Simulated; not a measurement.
Values are calculated unless marked as measured or tabulated.
Task: Valence configurations of Mt I (all share [Rn]). Level of theory: scalar-relativistic Kohn-Sham, PBE, spin-polarised, spherical densities, finite nucleus; open shells are filled with parallel spins first (spin-orbit coupling, left out, can overturn this in heavy ions); Fermi nuclear charge, rms radius 6.02 fm (estimated from 0.836 A^(1/3) + 0.57 fm) (a radial shooting solver on a logarithmic mesh with Libxc functionals). Order these by energy: 5f13 6d8 7s2; 5f13 6d7 7s2 7p1; 5f12 6d7 7s2 7p2; 5f14 6d8 7s1; 5f14 6d7 7s1.5 7p0.5; 5f14 6d6.5 7s2 7p0.5; 5f14 6d7 7s2; 5f14 6d6 7s2 7p1; 5f14 6d7 7s1 7p1; 5f14 6d7.5 7s1.5.

Result: From the lowest, in eV above it: 5f14 6d7 7s2 0.000; 5f14 6d7.5 7s1.5 1.222; 5f14 6d6.5 7s2 7p0.5 2.007; 5f14 6d8 7s1 2.479; 5f14 6d7 7s1.5 7p0.5 3.031; 5f14 6d6 7s2 7p1 4.277; 5f14 6d7 7s1 7p1 5.961; 5f13 6d8 7s2 47.085; 5f13 6d7 7s2 7p1 52.693; 5f12 6d7 7s2 7p2 113.81. A standard periodic table (an extrapolation for this element) lists [Rn] 5f14 6d7 7s2 as the ground configuration; this level of theory agrees among the configurations tried. The energies are those of spherical high-spin densities, not of single terms.

Time and hardware: 10 timed runs behind this took 0.4 to 0.42 s of wall time each (median 0.41 s), on one thread (processor not recorded).
